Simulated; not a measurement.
Pt+, configuration [Kr] 4d10 4f14 5s1 5p6 5d9 5f1 (not the ground configuration).

Method: Dirac Kohn-Sham, B86b exchange with PBE correlation, spin-unpolarised, spherical densities, point nucleus; open shells fill j = l - 1/2 first; computed with a radial shooting solver on a logarithmic mesh with Libxc functionals.

Energy parts (hartree):
part                       energy
total                 -18443.5986
kinetic                21109.0278
electron-nucleus      -46324.2552
Hartree                 7129.4003
exchange-correlation    -357.7716

Orbitals (lengths in bohr, moments of r in powers of bohr; <r^-3> diverges for s and p1/2; r(90%) holds 90 % of the orbital's charge):
orbital,occ.,eigenvalue (hartree),r(90%),<r^-3>,<r^2>
1s1/2,2,-2879.085,0.0313,-,0.0004059
2s1/2,2,-506.0266,0.112,-,0.006141
2p1/2,2,-484.9544,0.0984,-,0.004355
2p3/2,4,-421.3929,0.110,19620,0.005546
3s1/2,2,-119.4595,0.274,-,0.03993
3p1/2,2,-110.0171,0.266,-,0.03646
3p3/2,4,-96.04441,0.288,4537,0.04291
3d3/2,4,-80.35431,0.261,790.6,0.03298
3d5/2,6,-77.34359,0.267,659.2,0.03474
4s1/2,2,-26.29706,0.595,-,0.1944
4p1/2,2,-22.29273,0.607,-,0.1988
4p3/2,4,-18.96540,0.655,1083,0.2319
4d3/2,4,-12.41503,0.689,168.5,0.2464
4d5/2,6,-11.79607,0.706,137.4,0.2582
5s1/2,1,-4.46771,1.35,-,1.007
4f5/2,6,-3.42728,0.823,28.05,0.3171
4f7/2,8,-3.29983,0.835,26.68,0.3262
5p1/2,2,-3.18072,1.48,-,1.187
5p3/2,4,-2.61740,1.63,180.2,1.419
5d3/2,4,-0.89855,2.29,16.43,2.609
5d5/2,5,-0.84004,2.37,12.98,2.799
6s1/2,0,-0.69380,3.59,-,6.912
6p1/2,0,-0.44593,4.43,-,10.30
6p3/2,0,-0.39263,4.88,16.98,12.45
5f5/2,1,-0.09181,12.3,0.008164,80.59
5f7/2,0,-0.09179,12.3,0.008088,80.65

The highest occupied level is 5f5/2 at -2.498 eV. The configuration is held as typed, so some empty levels lie below it. The density falls to 0.001 e/bohr^3 at r = 3.62 bohr.

Time and hardware: the run behind this took 0.26 s (wall time) on one thread (processor not recorded).
